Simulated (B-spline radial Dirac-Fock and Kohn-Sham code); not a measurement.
# Ac⁷⁺: non-radiative channels of the N1 vacancy

System: actinium as Ac⁷⁺, [Xe] 4f14 5d10 6s2 6p2.

Model: independent-particle rates on relativistic LDA orbitals of the hole state (multipoles up to L = 3, Coulomb Auger matrix elements, transition energies from Dirac-Fock). Program: a radial finite-basis atomic code. Kinetic energies are configuration averages from the vacuum level; the two-hole energies are estimated from single-hole states.

| transition | kinetic energy (eV) | width (meV) | share (%) |
| --- | --- | --- | --- |
| N1-N3O2 | 10.40 | 1030 | 10.9 |
| N1-N2P1 | 18.98 | 199 | 2.1 |
| N1-N3O3 | 55.43 | 983 | 10.4 |
| N1-N3O4 | 149.2 | 869 | 9.2 |
| N1-N3O5 | 156.0 | 1100 | 11.6 |
| N1-N4O1 | 197.9 | 323 | 3.4 |
| N1-N3P1 | 210.3 | 183 | 1.9 |
| N1-N5O1 | 233.4 | 452 | 4.8 |
| N1-N5O2 | 294.9 | 178 | 1.9 |
| N1-N6N6 | 510.5 | 166 | 1.8 |
| N1-N6N7 | 518.2 | 316 | 3.3 |
| N1-N7N7 | 527.8 | 274 | 2.9 |
| N1-N6O1 | 562.2 | 378 | 4.0 |
| N1-N7O1 | 570.8 | 491 | 5.2 |
| N1-N6O3 | 668.3 | 226 | 2.4 |
| N1-N7O3 | 677.0 | 237 | 2.5 |

Coster-Kronig rates are the weakest part of this model and often come out 1.5 to 2.5 times too large. The listed channels hold 78 % of the non-radiative rate. Summed by principal shells, of 9.48 eV in all: NNO 73.8 %, NNN 12.0 %, NNP 10.4 %, NOO 3.3 %, NOP 0.6 %.

Values without a named source are computed, but for edge energies of neutral atoms, which are taken from tables.
